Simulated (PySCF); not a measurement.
## What PySCF settings do for ClOSc

Base input, run as `OMP_NUM_THREADS=1 python input.py` with PySCF 2.14:

```python
from pyscf import gto, scf, mp

mol = gto.M(
    atom='Sc -0.4319 -0.0068 -0.5895; O 0.5264 0.0083 -1.9439; Cl 0.3148 0.0049 1.6473',
    basis='pcseg-1',
    charge=0,
    spin=0,
    symmetry=True,
    verbose=4,
)
mf = scf.RHF(mol)
mf.kernel()
mp.MP2(mf, frozen=11).kernel()
mf.dip_moment()
print('orbital energies (hartree):', mf.mo_energy[..., max(0, mol.nelec[1]-3):mol.nelec[0]+3].round(4))
```

Base result: E(SCF) = -1294.051657 Eh, 12 cycles, E(MP2) − E(SCF) = -0.56655 Eh, μ(SCF) = 7.23 D. 

Run time: 2.3 s on 1 thread of Arm Neoverse N1 (shared host), peak memory 0.14 GiB.

Each row names what differs from the base; energies in brackets are changes from the base.

| change | result | wall time (s) |
| --- | --- | --- |
| functional: none (Hartree–Fock) → tpssh; SCF type: RHF → RKS; step after the SCF: mp2 → analyze | E(SCF) = -1296.153708 Eh, 12 cycles, μ(SCF) = 6.18 D | 10 |
| step after the SCF: mp2 → tda; number of roots: default → 6 | E(SCF) = -1294.051657 Eh (+0.0000 eV), 12 cycles, μ(SCF) = 7.23 D, first singlet excitations without spin–orbit coupling 5.21, 5.27, 5.33, 6.17, 6.18 eV | 6.8 |
| SCF type: RHF → UHF | E(SCF) = -1294.051657 Eh (+0.0000 eV), 13 cycles, E(MP2) − E(SCF) = -0.56655 Eh, μ(SCF) = 7.23 D | 2.7 |
| step after the SCF: mp2 → tdhf; number of roots: default → 4 | E(SCF) = -1294.051657 Eh (+0.0000 eV), 12 cycles, μ(SCF) = 7.23 D, first singlet excitations without spin–orbit coupling 5.16, 5.22, 5.28, 6.07 eV | 11 |
| spin-free X2C: off → on [basis contracted without relativity] | E(SCF) = -1298.430670 Eh, 12 cycles, E(MP2) − E(SCF) = -0.56540 Eh, μ(SCF) = 7.24 D | 2.3 |
| geometry: coordinates × 1 → coordinates × 1.12 | E(SCF) = -1294.013903 Eh (+1.0273 eV), 13 cycles, E(MP2) − E(SCF) = -0.58108 Eh, μ(SCF) = 8.24 D | 2.3 |
| geometry: coordinates × 1 → coordinates × 1.5 [stretched restricted solution, likely unstable] | E(SCF) = -1293.759814 Eh (+7.9415 eV), E(MP2) − E(SCF) = -0.53974 Eh, μ(SCF) = 10.97 D | 2.6 |
| basis set: pcseg-1 → ano-rcc-vdzp; spin-free X2C: off → on | E(SCF) = -1299.284151 Eh, 12 cycles, E(MP2) − E(SCF) = -0.66978 Eh, μ(SCF) = 7.17 D | 18 |
| PCM solvent, dielectric constant: none → 4.71; step after the SCF: mp2 → analyze | E(SCF) = -1294.096889 Eh (-1.2308 eV), 11 cycles, μ(SCF) = 8.27 D | 8.3 |
| charge: 0 → 1; spin (2S): 0 → 1; SCF type: RHF → UHF | not converged: SCF after 50 cycles | 4 |
| functional: none (Hartree–Fock) → b3pw91; SCF type: RHF → RKS; step after the SCF: mp2 → analyze | E(SCF) = -1296.011221 Eh, 11 cycles, μ(SCF) = 6.23 D | 6.5 |

Problem. Order these changes by how far they move the SCF energy from the base, largest first: (1) PCM solvent, dielectric constant: none → 4.71; step after the SCF: mp2 → analyze; (2) SCF type: RHF → UHF; (3) geometry: coordinates × 1 → coordinates × 1.12; (4) geometry: coordinates × 1 → coordinates × 1.5.

Solution. (4) +7.9415 eV, (1) -1.2308 eV, (3) +1.0273 eV, (2) +0.0000 eV.
